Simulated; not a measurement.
## Reading a saddle point

A first-order saddle point of CH8FNSi, singlet, PBE0-D4/def2-TZVP, with one imaginary mode of 572i cm⁻¹:

```xyz
12
angstrom
Si -1.2893 0.4594 -0.0758
F -1.0923 -0.8054 1.7081
H -1.1336 1.1802 -1.3905
H -1.1572 1.5342 0.9257
H -2.5460 -0.2971 -0.2284
H -0.1604 -0.9878 0.8949
N 0.2151 -0.6087 -0.1514
C 1.5069 0.0758 -0.2016
H 0.1429 -1.3171 -0.8731
H 1.5864 0.7401 0.6589
H 1.6045 0.6720 -1.1109
H 2.3229 -0.6456 -0.1558
```

Basis: def2-TZVPP and def2-QZVPP; cores frozen in the correlated methods. Extrapolation: Hartree–Fock as exp(−7.88 √X), correlation as X^−2.97.

Problem. Which contacts change along the imaginary mode, and what lies on either side? (A judgement: the text doesn't fix the answer.)

Solution. Computed: The step is CH₅N ([CH3][NH2]) + SiH₃F ([F][SiH3]) → CH₇NSi ([CH3][NH][SiH3]) + HF, with the molecules in contact on both sides. Shortening one way: Si1–N7, F2–H6; lengthening the same way: Si1–F2, H6–N7.
| pair | one side (Å) | saddle (Å) | other side (Å) |
| --- | --- | --- | --- |
| Si1–N7 | 2.40 | 1.85 | 1.75 |
| F2–H6 | 2.70 | 1.25 | 0.96 |
| Si1–F2 | 1.62 | 2.20 | 3.57 |
| H6–N7 | 1.01 | 1.17 | 1.66 |

Problem. Which side is lower, and how far does the saddle lie above each? (To be estimated.)

Solution. The calculation gives: The side with Si1–F2, H6–N7 short is lower by 56.7 kJ/mol; the saddle lies 121.1 kJ/mol above it and 64.4 kJ/mol above the other (CCSD(T) at an estimated basis limit (MP2 extrapolated from triple and quadruple zeta, plus CCSD(T) − MP2 in triple zeta); electronic energies).

No T1 diagnostic of these runs exceeds 0.012.

The step is the kind of exchange with an N–H group that builds nitride films in atomic layer and chemical vapour deposition.

Labels in which every atom is bracketed show which atoms are joined, not bond orders.

For scale, one of the runs: CCSD(T)/def2-TZVPP, 247 basis functions, launched by `dft run in.yaml --threads 4 --pin off --events-out ev --progress --plain --max-ram 9574MiB`. Hardware: 4 CPU threads of an Arm Neoverse V2, shared host. Wall time 99 s; peak host memory 5.2 GiB.
